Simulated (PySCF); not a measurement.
C₆H₅CuO (SMILES [O+]#[C-]->[Cu+].c1cc[cH-]c1), singlet, at a GFN2-xTB geometry (such geometries of metal compounds can be far from the true shape); PySCF with DF-HF/6-31G.

Here is a job for PySCF.
```python
from pyscf import gto, scf

mol = gto.Mole()
mol.atom = '''
    Cu    0.18570993    0.08131519    0.31045826
    C    -1.69158748   -0.52365510   -0.52738324
    C    -0.70150524   -1.47033567   -0.87167620
    C     0.28648960   -0.81046375   -1.63550854
    C    -0.09297826    0.54404009   -1.76328993
    C    -1.31549713    0.72129759   -1.07843083
    H    -2.61114127   -0.73229888   -0.00827553
    H    -0.73605161   -2.52519129   -0.66032254
    H     1.13508477   -1.27547793   -2.10692370
    H     0.41642099    1.28977982   -2.34892538
    H    -1.89887404    1.62548294   -1.05188948
    O     1.63071372    0.71402643    2.72612537
    C     1.05895574    0.46367574    1.77029609
'''
mol.basis = '6-31g'
mol.verbose = 4
mol.build()

mf = scf.RHF(mol)
mf.init_guess = '1e'
mf = mf.density_fit(auxbasis='def2-universal-jkfit')
mf = mf.newton()
mf.kernel()
```

It wrote (shortened):

```
PySCF version 2.14.0

[INPUT] verbose = 4
[INPUT] num. atoms = 13
[INPUT] num. electrons = 78
[INPUT] charge = 0
[INPUT] spin (= nelec alpha-beta = 2S) = 0
[INPUT] symmetry False subgroup None
[INPUT] Mole.unit = angstrom
[INPUT] Symbol           X                Y                Z      unit          X                Y                Z       unit  Magmom
[INPUT]  1 Cu     0.185709930000   0.081315190000   0.310458260000 AA    0.350940906312   0.153663438867   0.586681084509 Bohr   0.0
[INPUT]  2 C     -1.691587480000  -0.523655100000  -0.527383240000 AA   -3.196637052943  -0.989564722732  -0.996609886286 Bohr   0.0
[INPUT]  3 C     -0.701505240000  -1.470335670000  -0.871676200000 AA   -1.325652778547  -2.778531727479  -1.647229287302 Bohr   0.0
[INPUT]  4 C      0.286489600000  -0.810463750000  -1.635508540000 AA    0.541386881536  -1.531554521388  -3.090663214987 Bohr   0.0
[INPUT]  5 C     -0.092978260000   0.544040090000  -1.763289930000 AA   -0.175703446939   1.028086770884  -3.332135045903 Bohr   0.0
[INPUT]  6 C     -1.315497130000   0.721297590000  -1.078430830000 AA   -2.485929293351   1.363054899409  -2.037938912987 Bohr   0.0
[INPUT]  7 H     -2.611141270000  -0.732298880000  -0.008275530000 AA   -4.934341872849  -1.383844324526  -0.015638485236 Bohr   0.0
[INPUT]  8 H     -0.736051610000  -2.525191290000  -0.660322540000 AA   -1.390935956445  -4.771919950237  -1.247828754477 Bohr   0.0
[INPUT]  9 H      1.135084770000  -1.275477930000  -2.106923700000 AA    2.144999343465  -2.410303965627  -3.981508758355 Bohr   0.0
[INPUT] 10 H      0.416420990000   1.289779820000  -2.348925380000 AA    0.786921623620   2.437330620791  -4.438825655240 Bohr   0.0
[INPUT] 11 H     -1.898874040000   1.625482940000  -1.051889480000 AA   -3.588351880646   3.071717576753  -1.987783030511 Bohr   0.0
[INPUT] 12 O      1.630713720000   0.714026430000   2.726125370000 AA    3.081602318371   1.349314398401   5.151630330529 Bohr   0.0
[INPUT] 13 C      1.058955740000   0.463675740000   1.770296090000 AA    2.001136326636   0.876220159205   3.345374769488 Bohr   0.0

nuclear repulsion = 567.727147662161
number of shells = 56
number of NR pGTOs = 264
number of NR cGTOs = 100
basis = 6-31g
ecp = {}

******** <class 'pyscf.soscf.newton_ah.SecondOrderDFRHF'> ********
method = SecondOrderDFRHF
initial guess = 1e
damping factor = 0
level_shift factor = 0
DIIS = <class 'pyscf.scf.diis.CDIIS'>
diis_start_cycle = 1
diis_space = 8
diis_damp = 0
SCF conv_tol = 1e-09
SCF conv_tol_grad = None
SCF max_cycles = 50
direct_scf = False
******** <class 'pyscf.df.df_jk.DFRHF'> Newton solver flags ********
SCF tol = 1e-09
conv_tol_grad = None
max. SCF cycles = 50
direct_scf = False
max_cycle_inner = 12
max_stepsize = 0.05
ah_start_tol = 1e+09
ah_level_shift = 0
ah_conv_tol = 1e-12
ah_lindep = 1e-14
ah_start_cycle = 1
ah_max_cycle = 40
ah_grad_trust_region = 2.5
kf_interval = 4
kf_trust_region = 5
canonicalization = True
Set conv_tol_grad to 3.16228e-05
Initial guess from hcore.
  HOMO = -21.5939418308816  LUMO = -21.4980580245482  gap/eV = 2.60913
******** <class 'pyscf.df.df.DF'> ********
auxbasis = def2-universal-jkfit
  HOMO = 0.636136758109864  LUMO = 0.718482774012195  gap/eV = 2.24075
Initial guess E= -1709.80611156635  |g|= 12.1961
macro= 0  E= -1722.09879967685  delta_E= -12.2927  |g|= 13.0863  3 KF 15 JK
macro= 1  E= -1762.16111912058  delta_E= -40.0623  |g|= 26.7586  3 KF 15 JK
macro= 2  E= -1835.48283613111  delta_E= -73.3217  |g|= 31.3456  3 KF 15 JK
macro= 3  E= -1879.34916736609  delta_E= -43.8663  |g|= 24.3001  3 KF 15 JK
macro= 4  E= -1910.30202102158  delta_E= -30.9529  |g|= 13.1711  3 KF 15 JK
macro= 5  E= -1928.23684365157  delta_E= -17.9348  |g|= 7.16721  3 KF 15 JK
macro= 6  E= -1940.83595449004  delta_E= -12.5991  |g|= 2.28834  3 KF 15 JK
macro= 7  E= -1943.41164819682  delta_E= -2.57569  |g|= 0.622525  3 KF 15 JK
macro= 8  E= -1943.46473630795  delta_E= -0.0530881  |g|= 7.23101e-05  7 KF 31 JK
macro= 9  E= -1943.46473630809  delta_E= -1.39607e-10  |g|= 2.13179e-05  1 KF 4 JK
Canonicalize SCF orbitals
macro X = 10  E=-1943.46473630809  |g|= 2.13179e-05  total 33 KF 166 JK
converged SCF energy = -1943.46473630809
```
